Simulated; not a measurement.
Frontier orbitals of C4H6F4, SMILES `CC(F)C(F)(F)CF`.

Z-matrix (Å, degrees):
```
C
C 1 1.504
H 1 1.090 2 109.4
H 1 1.090 2 110.6 3 -120.1
H 1 1.091 2 110.2 3 119.4
F 2 1.385 1 109.8 3 60.2
C 2 1.523 1 113.2 3 179.9
H 2 1.094 1 111.7 3 -59.0
F 7 1.359 2 107.7 1 63.0
F 7 1.358 2 110.5 1 -53.9
C 7 1.514 2 114.8 1 -174.7
F 11 1.373 7 109.7 2 -56.7
H 11 1.093 7 108.6 2 -176.1
H 11 1.091 7 109.5 2 63.2
```

Charge 0, multiplicity 1. The geometry is a stationary point of PBE0-D4/def2-TZVP. It is one conformer, not always the lowest. Basis def2-TZVPP, the Gaussian-basis code of the program.

A caution on the coupled-cluster cation, which keeps the state that its UHF reference found: it lies well above the hybrids' cation and may not be the lowest state.

Orbital energies of one run (eV). Highest occupied ones, from the top: -9.35, -10.06, -10.42, -10.79, -11.36, -11.58, -11.86, -12.33, -12.52, -12.74, -13.28, -14.13, -14.31, -14.68. Empty: 1.36, 1.56, 1.88, 2.27, 2.71, 2.98.

Problem. Which functional gave them?
A. PBE0
B. revPBE
C. r2SCANh
D. ωB97M-V

Solution. A. HOMO energies: PBE0 -9.35, revPBE -7.56, ωB97M-V -11.73, r2SCANh -8.64 eV.

Wall-clock times of runs on this molecule (14 atoms): PBE0-D4/def2-TZVPP single point, 12 s; B97M-V/def2-TZVPP single point, 14 s; wB97M-V/def2-TZVPP single point, 17 s; PBE0-D4/def2-TZVP relaxation, 24 s. They ran on one NVIDIA H100 GPU, with 2 threads of AMD EPYC 7R13. The hosts and some GPUs were shared, so the times are rough. The program was a development build.
